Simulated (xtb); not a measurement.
C2H10O2Si2, SMILES C[Si@@]([SiH3])(O)OC. All values are semi-empirical tight-binding results from xtb (GFN2-xTB unless named), good for trends rather than for accurate numbers. Geometry: GFN2-xTB. The structure was generated by enumeration; whether it is a known compound was not checked. One conformer was computed; it need not be the lowest.

```
Quantity                                         Result
----------------------------------------  -------------
orbital gap                                     4.51 eV
dipole moment                                    2.11 D
zero-point energy                         72.4 kcal/mol
G − E(el) at 298.15 K (modified RRHO)     49.1 kcal/mol
static polarisability (D4 model)             93.3 bohr³
solvation energy, GFN2-xTB/ALPB(water)    -4.2 kcal/mol
solvation energy, GFN2-xTB/ALPB(toluene)  -3.8 kcal/mol
```
